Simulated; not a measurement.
All-electron atom: the zinc ion Zn4+ in [Ar] 3d8 (the NIST ground configuration). Calculated with a radial shooting solver on a logarithmic mesh with Libxc functionals: Dirac Kohn-Sham, SOGGA, spin-unpolarised, spherical densities, point nucleus; open shells fill j = l - 1/2 first.

Unscreened Slater integrals over Kohn-Sham orbitals (eV). Large and small components are both included. Empty in this configuration: 4s1/2.

\begin{tabular}{lr}
integral & value \\ \hline
F0(3d5/2,3d5/2) & 32.330 \\
F2(3d5/2,3d5/2) & 15.221 \\
F4(3d5/2,3d5/2) & 9.5213 \\
F0(3d5/2,3d3/2) & 32.412 \\
F2(3d5/2,3d3/2) & 15.257 \\
G2(3d5/2,3d3/2) & 15.237 \\
G4(3d5/2,3d3/2) & 9.5316 \\
F0(3d5/2,3p3/2) & 33.526 \\
F2(3d5/2,3p3/2) & 16.001 \\
G1(3d5/2,3p3/2) & 19.623 \\
G3(3d5/2,3p3/2) & 12.022 \\
F0(3d5/2,3p1/2) & 33.754 \\
G3(3d5/2,3p1/2) & 12.112 \\
F0(3d5/2,4s1/2) & 16.507 \\
G2(3d5/2,4s1/2) & 1.8296 \\
F0(3d3/2,3d3/2) & 32.495 \\
F2(3d3/2,3d3/2) & 15.293 \\
F0(3d3/2,3p3/2) & 33.612 \\
F2(3d3/2,3p3/2) & 16.035 \\
G1(3d3/2,3p3/2) & 19.645 \\
G3(3d3/2,3p3/2) & 12.038 \\
F0(3d3/2,3p1/2) & 33.842 \\
G1(3d3/2,3p1/2) & 19.843 \\
F0(3d3/2,4s1/2) & 16.518 \\
G2(3d3/2,4s1/2) & 1.8130 \\
F0(3p3/2,3p3/2) & 35.083 \\
F2(3p3/2,3p3/2) & 17.561 \\
F0(3p3/2,3p1/2) & 35.327 \\
G2(3p3/2,3p1/2) & 17.659 \\
F0(3p3/2,4s1/2) & 16.711 \\
G1(3p3/2,4s1/2) & 1.2744 \\
F0(3p1/2,3p1/2) & 35.578 \\
F0(3p1/2,4s1/2) & 16.738 \\
G1(3p1/2,4s1/2) & 1.2622 \\
F0(4s1/2,4s1/2) & 13.187 \\
\end{tabular}

The calculation behind this took 0.09 s of wall time on one thread (processor not recorded).
